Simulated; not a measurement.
`C=N[SiH2][SeH]` + HCl → `C=N[SiH2]Cl` + H₂Se at 700 K and 1 bar (ligand exchange at the Si–Se bond).

Program: an electronic-structure code. Geometries: PBE0-D4/def2-TZVP. ΔE: electronic, gas phase. CCSD(T)/CBS is the MP2 limit (def2-TZVPP, def2-QZVPP) plus CCSD(T) − MP2 in def2-TZVPP, frozen cores. This one scheme is used for every species. For Se outer-core shells are correlated without core-valence functions, which leaves a few kJ/mol of doubt a bond. Scalar relativity is left out up to krypton. One conformer a species, not always the lowest.

```
         species  CCSD(T)/CBS energy (Eh)  H − E (kJ/mol)  S (J/(mol·K))
`C=N[SiH2][SeH]`              -2785.56022           217.6          440.7
             HCl               -460.38127            38.4          211.8
   `C=N[SiH2]Cl`               -844.05696           191.2          402.7
            H₂Se              -2401.89790            61.1          251.1
```

H − E and S are ideal-gas, rigid-rotor, harmonic terms from PBE0-D4/def2-TZVP, for one conformer and one mirror image of each species. 1 Eh = 2625.50 kJ/mol, R = 8.31446 J/(mol·K).

Question: By hand: ΔE, ΔH, ΔS and ΔG.

Answer: ΔE = (-844.05696) + (-2401.89790) − (-2785.56022) − (-460.38127) = -0.01337 Eh = -35.1 kJ/mol. Δ(H − E) = 191.2 + 61.1 − 217.6 − 38.4 = -3.7, so ΔH = -38.8 kJ/mol. ΔS = 402.7 + 251.1 − 440.7 − 211.8 = 1.3 J/(mol·K). ΔG = -38.8 − 700 × (1.3)/1000 = -39.7 kJ/mol.

Question: By hand: the equilibrium constant, and the temperature at which ΔG would vanish if ΔH and ΔS stayed fixed.

Answer: log₁₀ K = −ΔG/(RT ln 10) = 3.0. ΔH and −TΔS have one sign here, so there is no such temperature. One of them is within its doubt of zero, so this could turn.

The number of gas molecules stays the same, so ΔS is small and ΔH decides. A doubt of 5 kJ/mol in ΔE shifts log₁₀ K by 0.4 here. Other conformers and mirror images would add mixing entropy, several J/(mol·K) or more a flexible species. These are equilibria of isolated gas molecules and say nothing of rates. Largest T1 diagnostic: 0.012 (customary marks: 0.02 for closed shells, 0.045 for open ones).

Wall-clock times of runs on species here (2 to 9 atoms): PBE0-D4/def2-TZVPP single point (4 runs), 0.2 to 3.5 s each on 2 to 4 threads; CCSD(T)/def2-QZVPP single point (2 runs), 0.95 to 7.5 s each on 2 threads; PBE0-D4/def2-TZVP relaxation (4 runs), 0.65 to 37 s each on 2 to 4 threads; MP2/def2-QZVPP single point (2 runs), 18 to 20 s each on 2 to 4 threads; CCSD(T)/def2-TZVPP single point (4 runs), 0.25 s to 1.7 min each on 2 to 4 threads; PBE0-D4/def2-TZVP vibrational analysis (4 runs), 1.5 s to 2 min each on 2 to 4 threads. They ran on AMD EPYC 7R13 or Arm Neoverse V1 (where recorded). Some hosts were shared, so the times are rough. The program was a development build.
